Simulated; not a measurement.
Reactions of CH₅BOSSi (`[SiH3]OBC=S`).

Gas-phase electronic energies from the program, PBE0-D4/def2-TZVP geometries. CCSD(T)/CBS is the MP2 limit (def2-TZVPP, def2-QZVPP) plus CCSD(T) − MP2 in def2-TZVPP, frozen cores. This one scheme is used for every species, atoms too. For atomizations the MP2-based limit and the directly extrapolated one differ by several kJ/mol either way, and by 10 to 25 for some Ge, Se and Sn compounds, so smaller differences from it don't rank the levels. No spin–orbit coupling; open shells (•) take unrestricted orbitals. Spin–orbit coupling would lower the free atoms: a little for B, C, O, S, Si. Bonds to Sc are less sure, by a few kJ/mol each and by 10 to 20 or more in all where they break to atoms, as the def2 sets lack core-valence functions. Scalar relativity is left out up to krypton. Each species was taken in one conformer, which may not be the lowest.

**Question.** Order these by ΔE at CCSD(T)/CBS, lowest first. (Estimate.)
A. `[SiH3]OBC=S` + H₂O → `OBC=S` + `O[SiH3]`
B. `[SiH3]OBC=S` + `O[SiH3]` → `[SiH3]OBO[SiH3]` + `C=S`
C. `[SiH3]OBC=S` + `CBN[SiH3]` → `CBN([SiH3])[SiH3]` + `OBC=S`
D. `[SiH3]OBC=S` → B• + C• + 5 H• + O• + S• + Si•
E. `[SiH3]OBC=S` + CH₃NH₂ → `CNBC=S` + `O[SiH3]`
F. `[SiH3]OBC=S` + CH₃SH → `CSBO[SiH3]` + `C=S`
G. `[SiH3]OBC=S` + `[NH2][Sc]([OH])[O][SiH3]` → `[NH2][Sc]([O][SiH3])[O][SiH3]` + `OBC=S`
H. `[SiH3]OBC=S` + `NB(O)Cl` → `NB(Cl)OC=S` + `BO[SiH3]`

**Answer.** B (-30.4 kcal/mol), F (-15.3 kcal/mol), G (-7.3 kcal/mol), E (-3.0 kcal/mol), A (+0.3 kcal/mol), C (+10.5 kcal/mol), H (+13.9 kcal/mol), D (+880.4 kcal/mol).

Largest T1 diagnostic: 0.016, for `C=S`.

Wall times of runs on species here (3 to 15 atoms): PBE0-D4/def2-TZVPP single point (17 runs), 0.2 to 9.5 s each on 2 to 4 threads, plus one NVIDIA H100 GPU for 3 of the runs; PBE0-D4/def2-TZVP vibrational analysis (16 runs), 0.8 s to 3.5 min each on 2 to 4 threads, plus one NVIDIA H100 GPU for 3 of the runs. They ran on various AMD EPYC, Arm Neoverse and Intel Xeon processors (where recorded). Some hosts and some GPUs were shared, so the times are rough. The program was a development build.
